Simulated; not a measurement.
Two spin states of each member, SiXY, Y = methyl. Isolated molecules, 0 K electronic values unless said otherwise. Strings in code marks are SMILES.

Quantity: adiabatic spin-state energy, in kcal/mol. Some species have an unstable restricted or a spin-contaminated DFT solution; their geometries come from it and their DFT energies are left out. Coupled cluster starts from unrestricted HF for open shells and from restricted HF for singlets.

Starting species: `C[Si]S` (neutral, multiplicity 1). Species formed or compared: `C[Si]S`: multiplicity 3 minus multiplicity 1 (neutral, multiplicity 3), with this geometry (Å):

```xyz
7

C     -1.1283     0.1348     0.1323
Si     0.4130    -0.7536     0.8188
S      2.2146    -0.6963    -0.3269
H     -1.9798    -0.0649     0.7833
H     -1.3508    -0.2356    -0.8694
H     -0.9539     1.2111     0.0942
H      2.7851     0.4045     0.2076
```

### Question
What is the computed adiabatic spin-state energy (frozen-core fic-MRCISD+Q@CASSCF(2e,2o)/cc-pVTZ // B3LYP-D3(BJ)/def2-TZVP)?

### Answer
35.0 kcal/mol.
